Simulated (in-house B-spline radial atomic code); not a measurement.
Whole-atom quantities along the 31-electron series, configuration 1s2 2s2 2p6 3s2 3p6 3d10 4s2 4p1/2(1). Breit and QED terms are first order and not part of the total energy; the density at the nucleus is averaged over the nuclear charge. Computed with an all-electron radial atomic-structure program (B-spline basis): Dirac-Hartree-Fock, jj configuration that fills j = l - 1/2 first, finite nuclei.

```csv
ion,Z,E/Z² (Eh),Σ<r²> (bohr²),n(0)/Z³ (bohr⁻³),Lamb diamagnetic shielding (ppm),repulsion over attraction,Breit energy (eV),self-energy (eV),vacuum polarisation (eV)
Hf41+,72,-2.7028,1.3995,2.9934,8001.88,0.082081,402.73,343.53,-60.25
Ta42+,73,-2.7146,1.3471,3.1121,8155.22,0.080896,422.01,362.08,-64.425
W43+,74,-2.7265,1.2973,3.2349,8310.37,0.079734,441.94,381.46,-68.857
Re44+,75,-2.7383,1.2501,3.3667,8467.41,0.078596,462.56,401.71,-73.569
Os45+,76,?,?,?,?,?,?,?,?
Ir46+,77,-2.7618,1.1626,3.6458,8787.4,0.076385,505.9,444.92,-83.882
Pt47+,78,-2.7735,1.122,3.7949,8950.51,0.075311,528.66,467.96,-89.521
Au48+,79,-2.7853,1.0833,3.9558,9115.85,0.074256,552.17,492.01,-95.517
Hg49+,80,-2.7971,1.0465,4.1203,9283.45,0.073221,576.45,517.13,-101.88
Tl50+,81,-2.8088,1.0113,4.2991,9453.46,0.072203,601.52,543.36,-108.64
Pb51+,82,-2.8207,0.97775,4.483,9625.93,0.071203,627.4,570.74,-115.82
Bi52+,83,-2.8325,0.94568,4.6791,9800.99,0.07022,654.12,599.32,-123.46
Po53+,84,-2.8444,0.91502,4.8774,9978.68,0.069253,681.68,629.16,-131.55
At54+,85,-2.8564,0.88567,5.1146,10159.4,0.0683,710.15,660.29,-140.21
Rn55+,86,-2.8684,0.85759,5.286,10342.4,0.067367,739.46,692.76,-149.25
Fr56+,87,-2.8805,0.83067,5.5351,10529,0.066444,769.75,726.67,-159
Ra57+,88,?,?,?,?,?,?,?,?
Ac58+,89,-2.9049,0.78011,6.0981,10912.1,0.064638,833.23,799.09,-180.45
Th59+,90,?,?,?,?,?,?,?,?
Pa60+,91,-2.9298,0.73353,6.7005,11309.1,0.062883,900.74,878.11,-204.67
U61+,92,-2.9423,0.71161,6.932,11512.2,0.062028,936.01,920.29,-217.69
Np62+,93,-2.955,0.69052,7.3684,11721.2,0.061175,972.53,964.49,-232.11
Pu63+,94,-2.9678,0.67024,7.6315,11932.4,0.060342,1010.05,1010.68,-246.86
Am64+,95,-2.9808,0.65072,8.0212,12149.1,0.059514,1048.82,1059.02,-262.91
```

Problem. Fill in the row of Os45+.

Solution. E/Z² (Eh): -2.75; Σ<r²> (bohr²): 1.2052; n(0)/Z³ (bohr⁻³): 3.4964; Lamb diamagnetic shielding (ppm): 8626.35; repulsion over attraction: 0.07748; Breit energy (eV): 483.87; self-energy (eV): 422.85; vacuum polarisation (eV): -78.562.

Problem. Fill in the row of Ra57+.

Solution. E/Z² (Eh): -2.8926; Σ<r²> (bohr²): 0.80487; n(0)/Z³ (bohr⁻³): 5.7877; Lamb diamagnetic shielding (ppm): 10718.7; repulsion over attraction: 0.065535; Breit energy (eV): 800.98; self-energy (eV): 762.09; vacuum polarisation (eV): -169.34.

Problem. Fill in the row of Th59+.

Solution. E/Z² (Eh): -2.9173; Σ<r²> (bohr²): 0.75636; n(0)/Z³ (bohr⁻³): 6.3306; Lamb diamagnetic shielding (ppm): 11108.2; repulsion over attraction: 0.063758; Breit energy (eV): 866.42; self-energy (eV): 837.71; vacuum polarisation (eV): -192.03.

Problem. With what power of Z does the column «Breit energy (eV)» change over this range?

Solution. A fit of the logarithm of its size against log Z from Z = 72 to 95 has slope 3.45.

Cost: 24 timed runs behind this needed 0.3 to 0.51 s of wall time each (median 0.46 s), on one thread (processor not recorded).
